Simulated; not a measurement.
Mt, configuration [Rn] 5f14 6d7 7s2 (a chosen configuration; the ground configuration is not known). Calculated with a radial shooting solver on a logarithmic mesh with Libxc functionals: scalar-relativistic Kohn-Sham, exchange-only PBE, spin-unpolarised, spherical densities, point nucleus.

Normalised radial functions P(r) = r R(r), r in bohr:

```
   r/bohr * 7s (the largest magnitude, 0.678, reaches the edge; | marks zero)
 0.000542                             |*
0.0007405                             | *
 0.001012                             | *
 0.001382                             | *
 0.001888                             | *
 0.002579                             | *
 0.003552                             | *
 0.004853                             | *
  0.00663                             | *
 0.009057                             |*
  0.01237                            *|
  0.01704                           * |
  0.02328                          *  |
   0.0318                          *  |
  0.04345                            *|
  0.05936                             |  *
  0.08109                             |    *
   0.1117                             | *
   0.1526                        *    |
   0.2084                       *     |
   0.2847                             |  *
    0.389                             |        *
   0.5314                             |*
   0.7318                *            |
   0.9998                    *        |
    1.366                             |         *
    1.866                             |                        *
    2.549                             |                          *
    3.483                             |                  *
    4.796                             |        *
    6.552                             |  *
    8.951                             |*
```

7s: eigenvalue -7.369 eV, 6 radial nodes at r = 0.0107, 0.0468, 0.122, 0.263, 0.538, 1.18 bohr, <r> = 2.72 bohr, 90 % of the charge inside 4.04 bohr.

The run behind this took 0.21 s on one thread (processor not recorded).
